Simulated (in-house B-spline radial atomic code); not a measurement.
Ionisation energies with and without relativity, with size and susceptibility from the Dirac run. Dirac energy differences include first-order Breit, QED and recoil terms. NIST's values go from ground level to ground level; the uncertainty of those that are theory runs from under 0.1 % in few-electron ions to several per cent in heavy many-electron ones. Computed with a B-spline radial code for spherical atoms: non-relativistic Hartree-Fock and Dirac-Hartree-Fock, averages of the configuration (point nuclei without relativity, finite nuclei with it).

For ions that NIST doesn't list, the configuration is carried over from the isoelectronic series.

```
 ion           configuration     configuration after  ionisation non-relativistic (eV)  ionisation Dirac Breit and QED (eV)  tabulated value (eV)    tabulated kind  radius at density 0.001 (bohr)  diamagnetic susceptibility (10⁻⁶ cm³/mol)
Be3+                     1s1                    bare                            217.69                               217.72              217.7186  tabulated theory                            1.24                                   -0.14842
 F3+            [He] 2s2 2p2            [He] 2s2 2p1                                 ?                                    ?                     ?    semi-empirical                               ?                                          ?
Si3+                [Ne] 3s1            [He] 2s2 2p6                             44.64                                44.73              45.14179          measured                           3.045                                    -5.4365
Mn3+                [Ar] 3d4                [Ar] 3d3                             49.21                                48.94                 51.21    semi-empirical                           2.721                                    -10.412
Ni3+                [Ar] 3d7                [Ar] 3d6                             55.48                                55.12                 54.92    semi-empirical                           2.618                                    -10.125
Zn3+                [Ar] 3d9                [Ar] 3d8                             59.47                                59.03                59.573          measured                           2.546                                    -9.8507
 I3+       [Kr] 4d10 5s2 5p2       [Kr] 4d10 5s2 5p1                             38.47                                38.73                40.357          measured                           3.682                                    -27.873
Xe3+       [Kr] 4d10 5s2 5p3       [Kr] 4d10 5s2 5p2                             41.17                                41.46                  42.2          measured                           3.665                                    -29.072
Hf3+           [Xe] 4f14 5d1               [Xe] 4f14                             32.98                                31.97                 33.37    semi-empirical                           3.282                                    -26.502
Rn3+  [Xe] 4f14 5d10 6s2 6p3  [Xe] 4f14 5d10 6s2 6p2                                 ?                                    ?                     ?  tabulated theory                               ?                                          ?
Am3+                [Rn] 5f6                [Rn] 5f5                             41.73                                33.80                  36.8    semi-empirical                           3.479                                    -40.125
No3+               [Rn] 5f13               [Rn] 5f12                                 ?                                    ?                     ?    semi-empirical                               ?                                          ?
Lv3+  [Rn] 5f14 6d10 7s2 7p1      [Rn] 5f14 6d10 7s2                             30.57                                32.95                     -                 -                           3.794                                    -47.912
```

**Question.** Fill in the row of F3+.

**Answer.** ionisation non-relativistic (eV): 85.18; ionisation Dirac Breit and QED (eV): 85.17; tabulated value (eV): 87.175; radius at density 0.001 (bohr): 2.236; diamagnetic susceptibility (10⁻⁶ cm³/mol): -2.8289.

**Question.** Fill in the row of Rn3+.

**Answer.** ionisation non-relativistic (eV): 38.03; ionisation Dirac Breit and QED (eV): 39.04; tabulated value (eV): 36.9; radius at density 0.001 (bohr): 3.802; diamagnetic susceptibility (10⁻⁶ cm³/mol): -38.722.

**Question.** Fill in the row of No3+.

**Answer.** ionisation non-relativistic (eV): 52.57; ionisation Dirac Breit and QED (eV): 41.73; tabulated value (eV): 41.5; radius at density 0.001 (bohr): 3.237; diamagnetic susceptibility (10⁻⁶ cm³/mol): -36.98.

Cost: 50 timed runs behind this took 0.01 to 2.3 s of wall time each (median 0.17 s), on one thread (processor not recorded).
